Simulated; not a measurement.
Input:
A basis named .json is the Basis Set Exchange file of that set.

Input:
```yaml
crystal:
  periodic: [false, false, false]
  atoms:
    - {symbol: C, position_ang: [-1.93318459, 0.08848461, 0.32233726]}
    - {symbol: C, position_ang: [-0.76334437, 0.37195778, -0.61313709]}
    - {symbol: C, position_ang: [0.56168897, -0.02813652, -0.08975367]}
    - {symbol: O, position_ang: [0.75289409, -0.55974104, 1.06182669]}
    - {symbol: O, position_ang: [1.59172273, 0.16339611, -0.82113617]}
    - {symbol: H, position_ang: [-1.84989120, 0.63917299, 1.26220033]}
    - {symbol: H, position_ang: [-2.04607749, -0.97877786, 0.52578920]}
    - {symbol: H, position_ang: [-2.85711729, 0.41623140, -0.14987852]}
    - {symbol: H, position_ang: [-0.87211265, -0.13255339, -1.57997949]}
    - {symbol: H, position_ang: [-0.67990801, 1.43637429, -0.86206586]}
    - {symbol: H, position_ang: [2.43006487, -0.12443926, -0.40721048]}
    - {symbol: H, position_ang: [-0.07285287, -0.67908413, 1.56894175]}
basis:
  gaussian:
    orbitals: cc-pwCVTZ.json
total_charge: 1
magnetization: {spin_polarized: false}
correlation: {method: ccsd_t, frozen_orbitals: {C: 0, H: 0, O: 0}}
```

Q: Predict the final energy.

A: -268.58000 Eh (CCSD(T,full)/cc-pwCVTZ).

It need not be the lowest isomer of its formula.
